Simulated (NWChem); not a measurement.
|  | SMILES | formula | geometry optimised at |
|---|---|---|---|
| A | COB(I)I | CH3BI2O | PBE0/def2-SVP |
| B | [SiH3]C1=CCO1 | C3H6OSi | B3LYP/6-31G* (spherical d) |
| C | [NH2][Pb][Br] | PbNH2Br, singlet | PBE0/def2-SVP |
| D | F[SiH] | SiHF, singlet | PBE-D3(BJ)/def2-SVP |

Problem. Rank by dipole moment, lowest first, as NWChem gives it at PBE0/def2-SVP; def2 core potentials past Kr. Flexible species stand in one conformer each, which need not be the lowest.

Solution. D (1.11 D), B (1.52 D), A (2.72 D), C (4.13 D)
